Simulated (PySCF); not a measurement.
(Cl)3Zr-S-SiH3: computed shieldings and shifts

(Cl)3Zr-S-SiH3, Cl3H3SSiZr, point group C1.

Bonds: Zr1-Cl2 2.333 Å, Zr1-Cl3 2.330 Å, Zr1-Cl4 2.321 Å, Zr1-S5 2.395 Å, S5-Si6 2.167 Å. Si6 carries H7, H8, H9.

GIAO calculations in PySCF 2.14.0 with density-fitted response routines on the PBE0-D3(BJ)/def2-SVP structure: isolated species, scalar relativity only through the core potential, equivalent atoms averaged; basis pcSseg-1 (def2-TZVP on Zr).

**Question.** Give the isotropic shieldings (ppm) with PBE0, wB97X-D.

**Answer.** 
| atoms | environment | PBE0 | wB97X-D |
| --- | --- | --- | --- |
| Cl2/Cl3/Cl4 | chlorine bonded to Zr | 350 | 380 |
| S5 | sulfur bonded to Si, Zr | 308 | 320 |
| Si6 | silicon bonded to S, 3 H | 408.9 | 408.7 |
| H7/H8/H9 | hydrogen on a silicon bonded to S | 26.18 | 26.39 |
| HOMO–LUMO gap (eV) | – | 5.47 | 8.96 |

**Question.** And the chemical shifts, against references computed in the same way?

**Answer.** 
| atoms | nucleus, reference | PBE0 | wB97X-D |
| --- | --- | --- | --- |
| Cl2/Cl3/Cl4 | $^{35}$Cl, HCl | 593 | 559 |
| S5 | $^{33}$S, CS2 | 188 | 174 |
| Si6 | $^{29}$Si, TMS | -56.9 | -55.8 |
| H7/H8/H9 | $^{1}$H, TMS | 5.09 | 4.99 |

**Question.** Which part of the shielding of Cl2/Cl3/Cl4 depends on the functional?

**Answer.** Diamagnetic: PBE0 1149, wB97X-D 1150 ppm; paramagnetic: PBE0 -799, wB97X-D -770 ppm. The diamagnetic part, set mainly by inner electrons, hardly moves; the paramagnetic part goes with low-lying magnetically allowed excitations and carries the spread.

Zr is described by an effective core potential, so it has no shielding of its own here; spin–orbit effects on the atoms bonded to it, which can be large, are absent, and the values of these neighbours are rough. The averaged Cl atoms aren't alike in the static structure (σ from 319 to 376 ppm); the average presumes fast exchange among these sites.

Wall times with 9 atoms in the input: wB97X-D/pcSseg-1 Zr:def2-TZVP NMR shielding, 82 s; PBE0/pcSseg-1 Zr:def2-TZVP NMR shielding, 89 s. They ran on one thread of Intel Xeon at 2.5 GHz. This isn't a like-for-like benchmark. The hosts were shared with other jobs, which can slow a run.
